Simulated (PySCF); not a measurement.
## At²⁺ (astatine, charge +2) across methods

[Xe] 4f14 5d10 6s1 6p4, high-spin 4P determinant (an excited configuration). All numbers are calculated (PySCF 2.14, scalar relativity by spin-free X2C-1e, in x2c-QZVPPall (16s10p9d6f1g, 142 functions)).

```tsv
method	E (hartree)	mean ε 6s α (eV)	mean ε 6p α (eV)	mean ε 6p β (eV)	Σ⟨r²⟩ (bohr²)	⟨S²⟩
PBE0	-22872.12	-41.337	-26.211	-23.533	55.76	3.754
PBE	-22872.46	-39.010	-24.822	-22.721	55.78	3.753
UHF	-22866.02278	-47.289	-29.567	-24.681	56.32	3.762
LDA	-22858.93	-39.229	-24.944	-22.993	55.71	3.752
r2SCAN	-22872.33	-40.027	-25.361	-22.726	55.73	3.758
```

Spin-orbit coupling is strong in this species (close to jj coupling), so the high-spin LS determinant is a model state, not a physical level.
